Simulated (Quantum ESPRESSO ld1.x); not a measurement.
The mean radii <r> (bohr) of the occupied orbitals of an atom or ion are listed with their occupations. Method: scalar-relativistic Kohn-Sham, exchange-only LDA, spin-unpolarised, spherical densities, point nucleus; computed with ld1.x of Quantum ESPRESSO 7.5.

orbital  occ.      <r>
1s          2  0.01456
2s          2  0.06120
2p          6  0.05641
3s          2   0.1579
3p          6   0.1612
3d         10   0.1463
4s          2   0.3440
4p          6   0.3690
4d         10   0.3845
4f         14   0.3878
5s          2   0.7311
5p          6   0.8257
5d         10   0.9970
6s          2    1.672
6p          6    2.093
7s          1    4.353

Name the element and its charge.

Answer. Z = 88, radium, charge +1: Ra+ in [Rn] 7s1. The 1s radius gives Z: for a bare nucleus <r> = (2 gamma + 1)/(2Z) with gamma = sqrt(1 - (Z/c)^2), 0.01439 bohr for Z = 88, and screening makes it slightly larger (0.01456 here). The occupations add up to 87, and the charge is Z minus that.

Time and hardware: the calculation behind this took 0.74 s of wall time on one thread (processor not recorded).
